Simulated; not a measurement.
Values are calculated unless marked as measured or tabulated.
Initial-state core-level shifts of neutral dubnium when its valence configuration changes from [Rn] 5f14 6d3 7s2. Level of theory: Dirac Kohn-Sham, PBEsol, spin-unpolarised, spherical densities, finite nucleus; open shells fill j = l - 1/2 first; Fermi nuclear charge, rms radius 5.96 fm (estimated from 0.836 A^(1/3) + 0.57 fm) (a radial shooting solver on a logarithmic mesh with Libxc functionals). Shifts are changes of the shell-averaged eigenvalues in eV (positive: less bound); the change of the density at the nucleus, which sets a Mossbauer isomer shift, is in e/bohr^3, on a base of 1.875e+07.

| valence | 3d | 4p | 4d | 6s | density at nucleus |
|---|---|---|---|---|---|
| 5f13 6d3 7s2 7p1 | -9.638 | -9.542 | -9.534 | -6.530 | +676 |
| 5f14 6d3 7p2 | -2.312 | -2.320 | -2.319 | -2.314 | -1016 |
| 5f14 6d3 7s1 7p1 | -1.195 | -1.199 | -1.198 | -1.195 | -488 |
| 5f14 6d1 7s2 7p2 | -5.376 | -5.357 | -5.361 | -5.425 | +436 |
| 5f13 6d3 7s1 7p2 | -10.780 | -10.688 | -10.680 | -7.667 | +105 |
| 5f13 6d4 7s2 | -6.855 | -6.769 | -6.759 | -3.747 | +459 |
| 5f14 6d2 7s1 7p2 | -3.748 | -3.745 | -3.746 | -3.783 | -332 |
| 5f12 6d4 7s2 7p1 | -16.925 | -16.706 | -16.684 | -10.327 | +1166 |
| 5f14 6d5 | +1.527 | +1.516 | +1.519 | +1.628 | -1152 |

Time and hardware: 10 timed runs behind this needed 0.29 to 0.3 s of wall time each (median 0.3 s), on one thread (processor not recorded).
